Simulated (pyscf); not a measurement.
A first-order saddle from PySCF, ωB97X-D3(BJ)/def2-SVP:

```xyz
10

C      0.6762     0.0240     0.3732
C      0.0796    -0.9986    -0.0934
C     -1.1980    -1.1789    -0.6219
C     -2.0471    -0.0626    -0.6840
C     -1.5591     1.1557    -0.2133
C     -0.4405     1.4921     0.2916
H      1.5954     0.3976     0.8111
H     -1.5840    -2.1316    -0.9919
H     -3.0472    -0.2079    -1.0990
H      0.1421     2.3083     0.7047
```

Surface: singlet, charge 0. Lowest wavenumbers (cm⁻¹): 560i, 301, 370, 401, 461.

### Question
What reaction is this the transition state of?

### Answer
HC≡C–CH=CH–C≡CH (SMILES C#CC=CC#C) ⇌ C₆H₄ (SMILES C1=CC=C=CC=1), a ring closure read from left to right: none broken and C–C formed. At ωB97M-D3(BJ)/def2-TZVP it lies +164.0 kJ/mol from the left side and +15.6 kJ/mol from the right (each side at its lowest minimum found, which for the enediyne is the trans form, while the ring closes from the cis form). HC≡C–CH=CH–C≡CH lies 66.3 kJ/mol over its isomer cyclic C₆H₄ (SMILES C1=C=CC=CC=1) (electronic energy, ωB97M-D3(BJ)/def2-TZVP). cyclic C₆H₄ (SMILES C1=CC=C=CC=1) lies 214.6 kJ/mol over its isomer cyclic C₆H₄ (SMILES C1=C=CC=CC=1) (electronic energy, ωB97M-D3(BJ)/def2-TZVP). This is the saddle that the search found; another between the same sides may lie lower. This is the Bergman cyclisation, and the ring it forms is p-benzyne, an open-shell singlet diradical. All energies here are from closed-shell runs, which are unstable towards spin polarisation for both p-benzyne and the saddle. They put p-benzyne far too high, so its energy over the enediyne and over o-benzyne (SMILES C1=C=CC=CC=1) is overestimated and the barrier to reopening the ring is much too small.
